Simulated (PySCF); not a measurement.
# 29Si chemical shifts

Theory: GIAO PBE0/pcSseg-1 shieldings, GFN2-xTB geometry, in PySCF (averaged over atoms made equivalent by symmetry, fast rotation or ring inversion, non-relativistic Hamiltonian, one computed conformer, gas phase).

Shieldings were converted by a linear fit to measured shifts: 29Si (scatter 8.9 ppm rms, 25.8 ppm with the 6 outliers that the fit left out vs TMS, solution or neat liquid). Occasional misses reach two or three times the rms, and more in compound classes unlike the fitted ones.

Question: Give the 29Si shifts of `C=C[C@@H]1[C@@H]([SiH3])C[P@@H]1=S`, `CCCN(C)N[SiH3]`, `[SiH3][C@@H]1C=C(Cl)C1`, `CN(C)[SiH2]N(C)C`, `CC(C)(C)NN[SiH3]`, `Cl[C@H]1C=CC[SiH2]1`.

Answer: 
```json
{"compound": "C=C[C@@H]1[C@@H]([SiH3])C[P@@H]1=S", "environment": "silicon bonded to C, 3 H", "δ (ppm)": "-58.0"}
{"compound": "CCCN(C)N[SiH3]", "environment": "silicon bonded to N, 3 H", "δ (ppm)": "-56.2"}
{"compound": "[SiH3][C@@H]1C=C(Cl)C1", "environment": "silicon bonded to C, 3 H", "δ (ppm)": "-61.8"}
{"compound": "CN(C)[SiH2]N(C)C", "environment": "silicon bonded to 2 N, 2 H", "δ (ppm)": "-27.3"}
{"compound": "CC(C)(C)NN[SiH3]", "environment": "silicon bonded to N, 3 H", "δ (ppm)": "-53.7"}
{"compound": "Cl[C@H]1C=CC[SiH2]1", "environment": "silicon bonded to 2 C, 2 H, in a 5-membered ring", "δ (ppm)": "-24.5"}
```

Time and hardware: 6 timed runs behind this (PBE0/pcSseg-1 NMR shielding; inputs of 13 to 21 atoms) took 30 s to 2.2 min of wall time each (median 59 s), on one thread of various Arm Neoverse and Intel Xeon processors (where recorded). Some hosts were shared, so the times are rough.
